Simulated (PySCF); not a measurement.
NMR data simulated for an unnamed compound:

¹H NMR (600 MHz, computed): δ 3.66 (q, J = 8.3 Hz, 1H), 3.38 (s, 3H), 1.59 (d, J = 8.3 Hz, 3H).

¹³C{¹H} NMR (computed): δ 191.3 (C), 90.3 (CH), 57.7 (CH3), 20.2 (CH3).

PySCF calculation with shieldings: GIAO PBE0/pcSseg-1, geometry from PBE0-D3(BJ)/def2-SVP and couplings computed with B3LYP/pcJ-1 (pcSseg-1 on Br) (without the spin–dipole term); a single conformation, relativity neglected, fast rotation and ring inversion assumed for equivalent nuclei, isolated molecule.

Shifts are taken against calculated references (same method and geometry level): ¹H (31.27 ppm) and ¹³C (184.41 ppm) vs TMS.

Which of these does the molecule contain: a nitrile, a benzene ring, an S-methyl group, a methoxy group?

Results:


- A nitrile: no.
- A benzene ring: no.
- An S-methyl group: no.
- A methoxy group: yes (δC 57.7; δH 3.38 (s)).

The data belong to SMILES CO[C@H](C)C(=O)Br, C4H7BrO2; they needn't prove each group on their own.

Carbon signals by region: 1 in the far downfield region (above 160 ppm), 2 at 50–100 ppm, 1 below 50 ppm. Above 160 ppm: 191.3, carbonyl carbon.

Spin–orbit coupling is missing: it shields a carbon bonded to bromine, so the measured shift of such a carbon is lower than the computed one. Multiplet labels drop couplings under 1 Hz and merge nearly equal ones. Unscaled 3J(H,H) at this level run about 10 % above measured values. Shifts are as computed. Against solution values, carbons near 30 ppm lie about +2 ppm off and those near 130 ppm about +5 ppm; carbons on Br a further +13 ppm. Of 1313 compounds with measured shifts, 239 miss one by over three times the rms of a fit or turn the order of signals round; such compounds aren't used in these exercises.

Run times: of two timed runs behind this (inputs of 14 atoms), the shorter took 26 s of wall time and the longer 76 s, on one thread of Arm Neoverse V2. For example: PBE0/pcSseg-1 NMR shielding, 26 s. The hosts were shared with other jobs, which can slow a run.
